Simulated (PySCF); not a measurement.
**Finite-field polarisability of Pt²⁺ (platinum, charge +2)**

[Xe] 4f14 5d8, high-spin 3F determinant. Calculation: PySCF 2.14, in def2-TZVPPD with the def2 core potential (60 electrons) (6s5p3d2f1g, 59 functions); scalar relativity through the core potential. Frozen: 5s2 5p6. Energy changes in a uniform field (μhartree):

```json
{"axis": "x", "F (au)": "0.0051", "HF": "-98.647", "MP2": "-100.956", "CCSD": "-101.348", "CCSD(T)": "-101.915"}
{"axis": "x", "F (au)": "0.0102", "HF": "-394.641", "MP2": "-403.881", "CCSD": "-405.449", "CCSD(T)": "-407.719"}
{"axis": "y", "F (au)": "0.0051", "HF": "-98.647", "MP2": "-100.956", "CCSD": "-101.348", "CCSD(T)": "-101.915"}
{"axis": "y", "F (au)": "0.0102", "HF": "-394.641", "MP2": "-403.881", "CCSD": "-405.449", "CCSD(T)": "-407.719"}
{"axis": "z", "F (au)": "0.0051", "HF": "-98.647", "MP2": "-100.956", "CCSD": "-101.348", "CCSD(T)": "-101.915"}
{"axis": "z", "F (au)": "0.0102", "HF": "-394.641", "MP2": "-403.881", "CCSD": "-405.449", "CCSD(T)": "-407.719"}
```

(1) Derive α along x at CCSD(T) from the two fields.

(2) And the mean polarisability at each level?

Spin-orbit coupling, absent here, splits the open shell strongly.

Results:

(1) With ΔE = −αF²/2 − γF⁴/24, α = −(16 ΔE(F) − ΔE(2F))/(6F²) = 7.836 bohr³.

(2) HF 7.585, MP2 7.763, CCSD 7.793, CCSD(T) 7.836 bohr³.
